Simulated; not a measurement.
Someone meant to run MP2/6-31G on COS, triplet, at a GFN2-xTB geometry (a higher spin typed on purpose: for a closed-shell molecule this is an excited state).

Input for the program:
Input:
```yaml
crystal:
  periodic: [false, false, false]
  atoms:
    - {symbol: O, position_ang: [-1.61038921, -0.05734526, -0.06614538]}
    - {symbol: C, position_ang: [-0.58674147, 0.48825900, 0.14288258]}
    - {symbol: S, position_ang: [1.02522266, -0.15442449, -0.02050827]}
basis:
  gaussian:
    orbitals: 6-31G
magnetization: {spin_polarized: true, initial_magnetization: 2}
correlation: {method: mp2}
scf: {max_iter: 200}
```

What the program printed (banner, timings and long lists left out):

```
Error: invalid value for `basis.gaussian`: such a run doesn't read scf.max_iter; remove what it names
```

### Question
What went wrong, and how is it mended?

### Answer
A plane-wave key was typed in a Gaussian-basis run. The program stops before any SCF cycle: `Error: invalid value for 'basis.gaussian': such a run doesn't read scf.max_iter; remove what it names`. Mend: drop it.
```diff
 correlation: {method: mp2}
-scf: {max_iter: 200}
```
The mended run converges to -510.32175 Eh.
